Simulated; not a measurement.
Question: These are the eigenvalues of the occupied orbitals of an atom or ion with whole-number occupations (hartree). Method: Dirac Kohn-Sham, LDA (Slater exchange, Perdew-Wang correlation), spin-unpolarised, spherical densities, point nucleus; computed with a radial shooting solver on a logarithmic mesh with Libxc functionals.

orbital  eigenvalue
1s1/2     -7453.645
2s1/2     -1529.119
2p1/2     -1480.903
2p3/2     -1036.475
3s1/2     -411.0287
3p1/2     -389.9461
3p3/2     -282.0388
3d3/2     -253.1724
3d5/2     -235.3382
4s1/2     -118.4427
4p1/2     -108.5683
4p3/2     -77.63211
4d3/2     -63.54719
4d5/2     -58.70237
4f5/2     -40.22835
4f7/2     -38.79422
5s1/2     -31.36597
5p1/2     -27.01184
5p3/2     -18.00052
5d3/2     -12.03818
5d5/2     -10.79318
6s1/2      -6.01991
6p1/2      -4.43609
5f5/2      -3.71979
5f7/2      -3.44874
6p3/2      -2.47504
6d3/2      -0.73358
7s1/2      -0.58585
6d5/2      -0.57299
7p1/2      -0.25669
7p3/2      -0.09965

Which element is it, and in what charge state? The configuration may be excited. Open shells, if any, fill j = l - 1/2 first.

Answer: Z = 114, flerovium, charge 0: Fl in [Rn] 5f14 6d10 7s1 7p3. The list shows which subshells hold electrons but not how many an open one holds; the 1s level, -7453.6 hartree, gives Z - s = 122.1 by -(Z - s)^2/2, which with screening and relativity narrows Z to a few neighbours, and the depths of the outer levels then fix element, charge and occupations together.

Run time: the run behind this took 0.32 s of wall time on one thread (processor not recorded).
